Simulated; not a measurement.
Consider the redistribution: `NB(S)Br` + `[CH3][Ga]([F])[SH]` → `CB(N)Br` + `[F][Ga]([SH])[SH]`.

Program: an electronic-structure code. Geometries: PBE0-D4/def2-TZVP. ΔE: electronic, gas phase. CCSD(T)/CBS adds triple-zeta CCSD(T) − MP2 to the extrapolated MP2 energy (def2 sets, frozen cores). DFT in def2-TZVPP. B3LYP here is the variant with VWN-RPA as its local correlation; programs differ in this. For Br, Ga outer-core shells are correlated without core-valence functions, which leaves a few kJ/mol of doubt a bond. Scalar relativity is left out up to krypton. Each species was taken in one conformer, which may not be the lowest.

```json
{"level": "B3LYP-D4", "ΔE (kcal/mol)": "-9.3"}
{"level": "MP2/CBS(def2)", "ΔE (kcal/mol)": "-7.9"}
```

Problem. What does CCSD(T)/CBS give? (Best estimate.)

Solution. The calculation gave: -8.6 kcal/mol. The listed levels differ from it by -0.7, 0.7 kcal/mol.

Largest T1 diagnostic among the species: 0.013.

In def2-TZVPP, CCSD(T) changes the Hartree–Fock value by +3.3 kcal/mol (the triples alone add +0.4 kcal/mol) and MP2 changes it by +4.0 kcal/mol. From PBE to PBE0 (25 % exact exchange), in def2-TZVPP and without D4, ΔE moves by −0.8 kcal/mol.

CCSD(T)/CBS has its own doubt, a few kJ/mol and more with outer-core shells, so smaller differences from it don't rank the levels.

Wall-clock times of runs on species here (6 to 9 atoms): PBE0-D4/def2-TZVPP single point (4 runs), 1.8 to 4.2 s each on 2 to 4 threads; PBE0-D4/def2-TZVP vibrational analysis (3 runs), 51 to 93 s each on 4 threads. They ran on various AMD EPYC and Arm Neoverse processors (where recorded). Some hosts were shared, so the times are rough. The program was a development build.
